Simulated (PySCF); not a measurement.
Isomers of C3H3Br. Computed with PBE0-D3(BJ)/def2-SVP geometry optimisation, gas phase (PySCF). Energies are electronic, without zero-point or thermal terms, for one conformer each. No frequencies were run at this level. Point groups hold within 0.08 Å.

Question: Order them by energy at this level, lowest first, and give relative energies in kJ/mol.
A. `C#CCBr` (propargyl bromide)
B. `BrC1C=C1`
C. `C=C=CBr`

Answer: C (0.0), A (20.8), B (47.1).

As drawn, the lowest has cumulated double bonds, which the highest lacks; the highest has a three-membered ring, which the lowest lacks.

```json
{"SMILES": "C=C=CBr", "E (Eh)": "-2689.37382", "E rel (kJ/mol)": "0.0", "dipole (D)": "1.56", "point group": "Cs", "A, B, C (MHz)": "28329, 1996, 1889"}
{"SMILES": "C#CCBr", "E (Eh)": "-2689.36590", "E rel (kJ/mol)": "20.8", "dipole (D)": "1.59", "point group": "Cs", "A, B, C (MHz)": "21500, 2139, 1970"}
{"SMILES": "BrC1C=C1", "E (Eh)": "-2689.35587", "E rel (kJ/mol)": "47.1", "dipole (D)": "2.77", "point group": "Cs", "A, B, C (MHz)": "20888, 2617, 2532"}
```

As an exercise, what shares would exp(−E/RT) give at 500 K from these electronic energies alone (no entropy, no degeneracies)?

RT = 4.157 kJ/mol: C=C=CBr 99.3 %, C#CCBr 0.7 %, BrC1C=C1 under 0.1 %.

Timing: 3 timed runs behind this (PBE0-D3(BJ)/def2-SVP geometry optimisation; inputs of 7 atoms) took 13 to 30 s of wall time each, on one thread of Arm Neoverse N1 or Arm Neoverse V1 (where recorded). Some hosts were shared with other jobs.
